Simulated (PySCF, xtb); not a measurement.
Isomers of C2H7FSi in order of energy

3 gas-phase structures of C2H7FSi, found in a search over its isomers (lower ones may exist). Each was relaxed with GFN2-xTB; where two conformers were screened, the lower at r2SCAN-D4/def2-SVP is listed:

A. `C[SiH](C)F`, a singlet
B. `CC[SiH2]F`, a singlet
C. `FCC[SiH3]`, a singlet

Problem. Which do you expect lowest at r2SCAN-D4/def2-SVP, and how would the others follow?

Solution. Calculated order at r2SCAN-D4/def2-SVP: A (0.0), B (14.8), C (59.1) kcal/mol.

Energies above the lowest of each column, in kcal/mol; the last columns are at PBE0-D3(BJ)/pcseg-1 geometries:

```json
{"structure": "A", "GFN2-xTB": "4.3", "HF/STO-3G": "0.0", "r2SCAN-D4/def2-SVP": "0.0", "PBE0-D3(BJ)/pcseg-1": "0.0", "CCSD(T)/def2-SVP + ΔMP2/def2-TZVPP": "0.0"}
{"structure": "B", "GFN2-xTB": "0.0", "HF/STO-3G": "13.9", "r2SCAN-D4/def2-SVP": "14.8", "PBE0-D3(BJ)/pcseg-1": "14.2", "CCSD(T)/def2-SVP + ΔMP2/def2-TZVPP": "14.3"}
{"structure": "C", "GFN2-xTB": "41.5", "HF/STO-3G": "32.2", "r2SCAN-D4/def2-SVP": "59.1", "PBE0-D3(BJ)/pcseg-1": "58.4", "CCSD(T)/def2-SVP + ΔMP2/def2-TZVPP": "64.1"}
```

CCSD(T)/def2-SVP + ΔMP2/def2-TZVPP puts A lowest; GFN2-xTB picks B. Flexible structures stand in one conformer each, not always the lowest. The ΔMP2 step shifts differences by up to 6.5 kcal/mol, which makes them less sure. ΔMP2 is the change of the MP2 energy from the smaller to the larger basis.

Programs: PySCF 2.14.0, xtb 6.7.1.

Wall time of the runs with 11 atoms in the input: PySCF (15 runs), 0.58 to 73 s each. They ran on 2 threads of Intel Xeon Platinum 8488C (Sapphire Rapids). The times give a sense of scale. The hosts were shared with other jobs.
